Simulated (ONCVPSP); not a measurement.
LDA (Perdew-Zunger) ONCV dataset for tungsten, scalar-relativistic all-electron reference.

ONCVPSP 4.0.1 input, shortened (lines: element, Z, core and valence counts, functional; n l f; lmax; l rc ep ncon nbas qcut; lloc lpopt rc5 dvloc0; l nproj debl; icmod fcfact rcfact), LDA (Perdew-Zunger), scalar-relativistic:

```
  W 74.00    9    5        3      upf
    1    0    2.00
    2    0    2.00
    2    1    6.00
    3    0    2.00
    3    1    6.00
    3    2   10.00
    4    0    2.00
    4    1    6.00
    4    2   10.00
    4    3   14.00
    5    0    2.00
    5    1    6.00
    5    2    4.00
    6    0    2.00
    3
    0    2.10    0.00    4    8    5.60
    1    1.35    0.00    4    7    7.10
    2    1.65    0.00    4    9    5.40
    3    0.55    0.00    3    8   17.50
    4    4    0.40    2.00
    0    2    1.30
    1    2    0.80
    2    2    3.00
    3    2    0.60
    0    0.00    0.00
```

In the p channel the program set the typed energies aside and used -1.594, 0.250 Ha. In the f channel the program set the typed energies aside and used -1.230, 0.250 Ha.

All-electron outer shells of the reference configuration (LDA (Perdew-Zunger), scalar-relativistic, ld1.x):

```json
{"shell": "4d", "level (eV)": "-238.26", "outermost node (bohr)": "0.22", "outermost maximum (bohr)": "0.45"}
{"shell": "5s", "level (eV)": "-79.30", "outermost node (bohr)": "0.53", "outermost maximum (bohr)": "0.96"}
{"shell": "5p", "level (eV)": "-43.38", "outermost node (bohr)": "0.57", "outermost maximum (bohr)": "1.09"}
{"shell": "4f", "level (eV)": "-33.46", "outermost node (bohr)": "–", "outermost maximum (bohr)": "0.43"}
{"shell": "6s", "level (eV)": "-5.91", "outermost node (bohr)": "1.28", "outermost maximum (bohr)": "2.64"}
{"shell": "5d", "level (eV)": "-4.68", "outermost node (bohr)": "0.63", "outermost maximum (bohr)": "1.50"}
```

What the tests gave:

```json
{
 "Ghost test": "ghosts flagged at negative energy: s at -1156.8 eV, p at -720.6 eV, d at -107.5 eV; GHOST(+) flagged for s at 1.20 eV; a true bound ghost makes a file unfit for plane-wave use",
 "Configuration tests": "1 of 4 tests not solved or not reliable"
}
```

Generation and tests took about 4.6 s on one core of a shared server CPU.
